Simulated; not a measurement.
A set of 12 reactions (ligand exchange), with CCSD(T)/CBS values in kJ/mol:

```
                                                                         reaction      ΔE
                `BC1(O)CC1` + `Cl[SiH]1N[SiH2]1` → `BN1[SiH2][SiH]1Cl` + `OC1CC1`   -86.2
                             `[NH2][SnH2][OH]` + CH₃NH₂ → `C[NH][SnH2][OH]` + NH₃    -6.9
 `BN([SiH3])[SiH3]` + `[OH][GeH]([F])[F]` → `[F][GeH]([F])[O][SiH3]` + `BN[SiH3]`   -57.1
                                `O/C=[N]/[GaH2]` + `CCO` → `CC[O][GaH2]` + `N=CO`   -25.6
                                                     `COBBr` + H–F → `COBF` + HBr   -59.4
               `C[O][W](=[O])(=[O])[F]` + NH₃ → `[NH2][W](=[O])(=[O])[F]` + CH₃OH    33.1
                                         `B[SiH](N)Cl` + H–F → `B[SiH](N)F` + HCl   -43.0
                                      `[CH3][Cd][Cl]` + H–F → `[F][Cd][Cl]` + CH₄   -39.5
                           `B[Si](F)(F)F` + `CC(=O)O` → `BOC(C)=O` + `F[SiH](F)F`  -137.1
           `[OH][Hf]([F])([Cl])[Cl]` + `CNC` → `C[N](C)[Hf]([F])([Cl])[Cl]` + H₂O    49.1
`[SiH3]B[CH2][SnH3]` + `C=C[Si](O)(O)O` → `C=C[Si](O)(O)O[SiH3]` + `B[CH2][SnH3]`  -112.4
                                      `BC#CBO` + `COC(O)S` → `BSC(O)OC` + `C#CBO`   -52.6
```

Gas-phase electronic energies from the program, PBE0-D4/def2-TZVP geometries. CCSD(T)/CBS is the MP2 limit (def2-TZVPP, def2-QZVPP) plus CCSD(T) − MP2 in def2-TZVPP, frozen cores. This one scheme is used for every species. Functionals use def2-TZVPP. B3LYP here is the variant with VWN-RPA as its local correlation; programs differ in this. def2 core potentials past Kr. For Br, Cd, Ga, Ge, Hf, Sn, W outer-core shells are correlated without core-valence functions, which leaves a few kJ/mol of doubt a bond. Scalar relativity is left out up to krypton. One conformer a species, not always the lowest. Close contacts that the SMILES don't draw, and that count in the energies: Cl···B 2.18 Å in `B[SiH](N)Cl`.

(1) Give the mean, mean absolute and largest difference (level minus CCSD(T)/CBS, kJ/mol) for: PBE-D4, r2SCAN-D4, B3LYP-D4, ωB97X-V, ωB97M-V, r2SCAN, B3LYP, MP2/def2-TZVPP, SCS-MP2/def2-TZVPP, CCSD/def2-TZVPP, CCSD(T)/def2-TZVPP, SCS-MP2/def2-QZVPP, HF/CBS(def2), MP2/CBS(def2). (An estimate is asked.)

The largest T1 diagnostic in the set is 0.022, for `[NH2][W](=[O])(=[O])[F]` (customary mark 0.02).

CCSD(T)/CBS is a level of theory with its own doubt, and the functionals carry their triple-zeta basis error, so these figures describe this set and don't rank the functionals.

Results:

(1) The program gave:
| level | mean | mean absolute | largest |
| --- | --- | --- | --- |
| PBE-D4 | 7.3 | 7.6 | 27.6 |
| r2SCAN-D4 | 2.3 | 5.3 | 10.5 |
| B3LYP-D4 | -1.4 | 5.1 | -11.5 |
| ωB97X-V | -0.5 | 5.4 | 12.4 |
| ωB97M-V | 0.5 | 3.5 | 10.6 |
| r2SCAN | 2.4 | 5.8 | -10.1 |
| B3LYP | -1.4 | 9.0 | 19.2 |
| MP2/def2-TZVPP | 1.0 | 5.4 | 20.3 |
| SCS-MP2/def2-TZVPP | -2.3 | 4.6 | -11.8 |
| CCSD/def2-TZVPP | -2.2 | 4.5 | -13.0 |
| CCSD(T)/def2-TZVPP | -0.5 | 2.2 | 7.5 |
| SCS-MP2/def2-QZVPP | -2.5 | 3.8 | -12.6 |
| HF/CBS(def2) | -12.7 | 24.7 | -56.5 |
| MP2/CBS(def2) | 1.5 | 5.4 | 12.8 |

Wall-clock times of runs on species here (2 to 15 atoms): PBE0-D4/def2-TZVPP single point (45 runs), 0.15 to 5 s each on 2 to 4 threads, plus one NVIDIA H100 GPU for 3 of the runs; B3LYP-D4/def2-TZVPP single point (45 runs), 0.25 to 7.5 s each on 2 to 4 threads, plus one NVIDIA H100 GPU for 3 of the runs; wB97X-V/def2-TZVPP single point (45 runs), 0.4 to 13 s each on 2 to 4 threads, plus one NVIDIA H100 GPU for 3 of the runs; wB97M-V/def2-TZVPP single point (45 runs), 0.55 to 66 s each on 2 to 4 threads, plus one NVIDIA H100 GPU for 3 of the runs; PBE0-D4/def2-TZVP relaxation (45 runs), 0.65 s to 3 min each on 2 to 4 threads, plus one NVIDIA H100 GPU for 3 of the runs; PBE0-D4/def2-TZVP vibrational analysis (39 runs), 0.8 s to 3.9 min each on 2 to 4 threads, plus one NVIDIA H100 GPU for one of the runs. They ran on various AMD EPYC, Arm Neoverse and Intel Xeon processors (where recorded). Some hosts and some GPUs were shared with other jobs. The program was a development build.
